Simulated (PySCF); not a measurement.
**Distorted geometries of [Sm(H2CO)2]2+**

[Sm(H2CO)2]2+ (singlet in the valence; each metal's 4f electrons, 6 of them, lie in its core potential, out of spins and levels). PySCF 2.14.0, RKS TPSS, Sm lcecp-0-SVP with ECP52, O def2-SVP, C def2-SVP, H def2-SVP; non-relativistic Hamiltonian with scalar-relativistic core potentials where named; density fitting; no spin-orbit coupling. Relaxed geometry:

```xyz
9

Sm    0.0000    0.0000    0.0000
O     0.0000    0.0000    2.4343
C     0.0000    0.0000    3.6720
H     0.9552    0.0000    4.2375
H    -0.9552    0.0000    4.2375
O     0.0000    0.0000   -2.4343
C     0.0000    0.0000   -3.6720
H     0.9552    0.0000   -4.2375
H    -0.9552    0.0000   -4.2375
```

**Question.** Order these distorted geometries by energy above the relaxed one, lowest first.
A.
```xyz
9

Sm   -0.0606    0.1602    0.0585
O     0.0199    0.1391    2.3470
C     0.0969   -0.0251    3.4537
H     0.8596   -0.0811    4.4073
H    -0.9461   -0.0016    4.3675
O     0.0162   -0.1518   -2.4076
C     0.1619    0.1757   -3.6935
H     0.9218   -0.0278   -4.1994
H    -1.0696   -0.1876   -4.3335
```
B.
```xyz
9

Sm   -0.0082   -0.0378   -0.0346
O    -0.0307    0.0098    2.4093
C    -0.0460   -0.0015    3.6950
H     0.9544    0.0324    4.2735
H    -0.9822   -0.0302    4.1922
O     0.0287   -0.0105   -2.4118
C     0.0185   -0.0030   -3.6425
H     0.9911    0.0288   -4.2528
H    -0.9256    0.0120   -4.2283
```
C.
```xyz
9

Sm    0.0514    0.0017    0.0044
O    -0.0144    0.0012    2.4201
C     0.0253   -0.0128    3.6914
H     0.9823   -0.0429    4.2282
H    -0.9824   -0.0053    4.2088
O     0.0421    0.0250   -2.4687
C    -0.0522   -0.0135   -3.6154
H     0.8994    0.0545   -4.2356
H    -0.9516   -0.0079   -4.2332
```

**Answer.** B (0.20 eV), C (0.49 eV), A (4.89 eV).

**Question.** Which forces (eV/Å) act in the one that lies 4.89 eV up?

**Answer.** 
```
Sm   -0.10  -0.03  -1.84
O     0.30   1.07  -9.36
C    -2.23  -0.83  17.53
H     0.47  -0.11  -3.34
H     1.55  -0.21  -3.24
O     1.60   2.58  -4.22
C   -13.66  -3.90   7.83
H     8.49  -0.72  -4.72
H     3.59   2.16   1.34
```
Forces carry noise of the integration grid, about 0.01 to 0.03 eV/Å.

No frequency check is given that shows the relaxed geometry to be a minimum. An lcecp potential fixes the number of 4f electrons, so in runs with it no electron can move into or out of that shell.

Timing: 4 timed runs behind this (inputs of 9 atoms) needed 10 to 32 s of wall time each, on 2 threads of Arm Neoverse V1. The hosts were shared with other jobs.
